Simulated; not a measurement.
F2H4OSi2 can be A, `F[SiH2]O[SiH2]F`, or B, `O[SiH](F)[SiH2]F`.

Isolated molecules relaxed with PBE0-D4/def2-TZVP; ΔE leaves out vibrations. CCSD(T)/CBS adds triple-zeta CCSD(T) − MP2 to the extrapolated MP2 energy (def2 sets, frozen cores). Functionals use def2-TZVPP. Each species was taken in one conformer, which may not be the lowest.

Question: Which isomer does CCSD(T)/CBS put lower? Give the gap. (An estimate is asked.)

Answer: Computed: A, by 153.2 kJ/mol.

Question: Give E(B) − E(A) in kJ/mol with HF/def2-TZVPP, BLYP-D4, ωB97M-V, CCSD/def2-TZVPP, MP2/def2-TZVPP, CCSD(T)/def2-TZVPP, PBE0-D4. (An estimate is asked.)

Answer: The calculation gave: HF/def2-TZVPP 179.8, BLYP-D4 138.9, ωB97M-V 152.4, CCSD/def2-TZVPP 158.4, MP2/def2-TZVPP 162.4, CCSD(T)/def2-TZVPP 154.7, PBE0-D4 132.7. None reverses the order clearly.

Question: Does the order hold for the free energy at 298.15 K (harmonic terms from PBE0-D4)? (Estimate.)

Answer: The calculation gave: Yes: G(B) − G(A) = +156.3 kJ/mol, for one conformer each. Modes under 60 cm⁻¹, often nearly free rotors, make the harmonic entropy too high.

Largest T1 diagnostic: 0.012.

From r2SCAN to r2SCAN0 (25 % exact exchange), in def2-TZVPP and without D4, E(B) − E(A) moves by +6.1 kJ/mol. Leaving LDA and LC-ωPBE aside and taking each functional with its dispersion term where it has one, the values, not all of them listed here, spread over 41.9 kJ/mol, from revPBE-D4 to BHLYP-D4. LDA lies +4.8 kJ/mol from PBE without D4.

Wall-clock times of runs on species here (9 atoms): revPBE-D4/def2-TZVPP single point (2 runs), 1.3 to 2.6 s each; PBE0-D4/def2-TZVPP single point (2 runs), 2 to 3.9 s each; wB97M-V/def2-TZVPP single point (2 runs), 7 to 16 s each; CCSD(T)/def2-TZVPP single point (2 runs), 85 s to 3 min each. They ran on 4 threads of Arm Neoverse V2 (where recorded). Some hosts were shared, and the program was a development build.
